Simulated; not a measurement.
`C[O][Y]([OH])[OH]`. Charge 0, multiplicity 1. Y: def2 effective core potential.

Cartesian coordinates in Å:
```
C 0.124 -2.198 0.276
O 0.059 -0.827 0.102
Y -0.064 1.181 -0.149
O 1.617 2.244 -0.553
O -1.868 2.098 0.008
H -0.870 -2.631 0.451
H 0.756 -2.463 1.135
H 0.550 -2.694 -0.607
H 2.403 2.747 -0.742
H -2.706 2.542 0.080
```

Q: List the harmonic frequencies (cm⁻¹, unscaled) at PBE0-D4/def2-TZVP. (Estimate.)

A: Computed: 7i, 45, 70, 137, 164, 172, 243, 298, 427, 435, 460, 610, 615, 1181, 1183, 1210, 1478, 1490, 1493, 2980, 3034, 3036, 4003, 4004.

Wall time of a run on this molecule: PBE0-D4/def2-TZVP vibrational analysis, 2.4 min. It ran on 4 threads of Arm Neoverse V1. Shared host; development build.
